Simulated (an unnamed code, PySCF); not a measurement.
Gas-phase reaction (SMILES): FC1=C(F)OC1 [3,4-difluoro-2H-oxete] + 5 C (CH4) + O (H2O) → C=C (C2H4) + CC (C2H6) [ethane] + 2 CF (CH3F) + 2 CO (CH4O); bond separation energy.

Structures are relaxed separately at B3LYP-D3(BJ)/def2-TZVP in the unnamed code, one conformer each, not searched for the lowest. Valence correlation only, unless marked. No spin-orbit coupling. No relativistic terms. CBS marks a two-point X^-3 extrapolation of the correlation energy; Hartree-Fock from the larger set. The bracket is a focal-point correction in the basis named. Thermal terms are rigid-rotor harmonic-oscillator values from B3LYP-D3(BJ) frequencies (unnamed code or PySCF) at 298.15 K and 1 atm. 1 Eh = 627.5095 kcal/mol.

```json
[
 {"species": "FC1=C(F)OC1", "E, RI-MP2/CBS(cc-pVTZ,cc-pVQZ)+[CCSD(T)-MP2]/cc-pVTZ (unnamed code) (Eh)": "-389.99887", "E, PBE/def2-TZVPD (unnamed code) (Eh)": "-390.10157", "H - E (Eh)": "0.05368", "G - E (Eh)": "0.01921"},
 {"species": "C (CH4)", "E, RI-MP2/CBS(cc-pVTZ,cc-pVQZ)+[CCSD(T)-MP2]/cc-pVTZ (unnamed code) (Eh)": "-40.46125", "E, PBE/def2-TZVPD (unnamed code) (Eh)": "-40.46301", "H - E (Eh)": "0.04840", "G - E (Eh)": "0.02728"},
 {"species": "C=C (C2H4)", "E, RI-MP2/CBS(cc-pVTZ,cc-pVQZ)+[CCSD(T)-MP2]/cc-pVTZ (unnamed code) (Eh)": "-78.47961", "E, PBE/def2-TZVPD (unnamed code) (Eh)": "-78.50050", "H - E (Eh)": "0.05494", "G - E (Eh)": "0.03009"},
 {"species": "CC (C2H6)", "E, RI-MP2/CBS(cc-pVTZ,cc-pVQZ)+[CCSD(T)-MP2]/cc-pVTZ (unnamed code) (Eh)": "-79.71807", "E, PBE/def2-TZVPD (unnamed code) (Eh)": "-79.73096", "H - E (Eh)": "0.07887", "G - E (Eh)": "0.05302"},
 {"species": "CF (CH3F)", "E, RI-MP2/CBS(cc-pVTZ,cc-pVQZ)+[CCSD(T)-MP2]/cc-pVTZ (unnamed code) (Eh)": "-139.63110", "E, PBE/def2-TZVPD (unnamed code) (Eh)": "-139.64874", "H - E (Eh)": "0.04297", "G - E (Eh)": "0.01769"},
 {"species": "CO (CH4O)", "E, RI-MP2/CBS(cc-pVTZ,cc-pVQZ)+[CCSD(T)-MP2]/cc-pVTZ (unnamed code) (Eh)": "-115.61425", "E, PBE/def2-TZVPD (unnamed code) (Eh)": "-115.63215", "H - E (Eh)": "0.05533", "G - E (Eh)": "0.02827"},
 {"species": "O (H2O)", "E, RI-MP2/CBS(cc-pVTZ,cc-pVQZ)+[CCSD(T)-MP2]/cc-pVTZ (unnamed code) (Eh)": "-76.37659", "E, PBE/def2-TZVPD (unnamed code) (Eh)": "-76.38111", "H - E (Eh)": "0.02495", "G - E (Eh)": "0.00353"}
]
```

Q: Work out ΔE and ΔH, ΔG, ΔS and the equilibrium constant at 298.15 K at the first level, then ΔH at the second.

A: 
1. ΔE = [(-78.47961) + (-79.71807) + 2×(-139.63110) + 2×(-115.61425)] - [(-389.99887) + 5×(-40.46125) + (-76.37659)] = -0.00667 Eh = -4.2 kcal/mol at RI-MP2/CBS(cc-pVTZ,cc-pVQZ)+[CCSD(T)-MP2]/cc-pVTZ.
2. The terms H - E add up to 0.00978 Eh, so ΔH = (-0.00667 + (0.00978))×627.5095 = 2.0 kcal/mol.
3. The terms G - E add up to 0.01589 Eh, so ΔG = 5.8 kcal/mol, and ΔS = (0.00978 - (0.01589))×627509.5/298.15 = -12.9 cal/(mol K).
4. log10 K = -ΔG/(RT ln 10) = -4.3, with RT ln 10 = 1.3642 kcal/mol.
5. At PBE/def2-TZVPD the same steps give ΔE = 2.8 and ΔH = 9.0 kcal/mol, a shift of +7.0 from the first level.
6. These values are not checked against measurement here, since the tables used lack a sound gas-phase enthalpy of formation for at least one species.
